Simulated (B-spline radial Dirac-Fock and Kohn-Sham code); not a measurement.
# Elastic scattering of 35.6 keV electrons by atomic oganesson

These are calculated numbers from a radial finite-basis atomic code; the model is relativistic (Dirac) partial waves in the static field of the Dirac-Fock atom with Furness-McCarthy exchange, without polarisation or absorption potentials.

| θ (°) | dσ/dΩ (a₀²/sr) | Sherman function |
| --- | --- | --- |
| 0 | 798 | 0.000 |
| 10 | 1.35 | 0.002 |
| 20 | 0.160 | 0.013 |
| 30 | 0.0485 | -0.023 |
| 40 | 0.0213 | -0.082 |
| 50 | 0.0108 | -0.062 |
| 60 | 0.00594 | 0.088 |
| 70 | 0.00345 | 0.323 |
| 80 | 0.00213 | 0.502 |
| 90 | 0.00146 | 0.416 |
| 100 | 0.00120 | -0.014 |
| 110 | 0.00122 | -0.492 |
| 120 | 0.00143 | -0.716 |
| 130 | 0.00176 | -0.710 |
| 140 | 0.00212 | -0.595 |
| 150 | 0.00247 | -0.447 |
| 160 | 0.00275 | -0.295 |
| 170 | 0.00293 | -0.146 |
| 180 | 0.00299 | 0.000 |

The total elastic cross section is 2.36 a₀², the first transport cross section 0.0440 a₀² and the second, weighted with (3/2) sin²θ, 0.0785 a₀². The mean deflection is ⟨1 − cos θ⟩ = 0.0186, and 0.45 % of the collisions scatter beyond 90°.

On this grid of angles the cross section has a minimum near 100°.
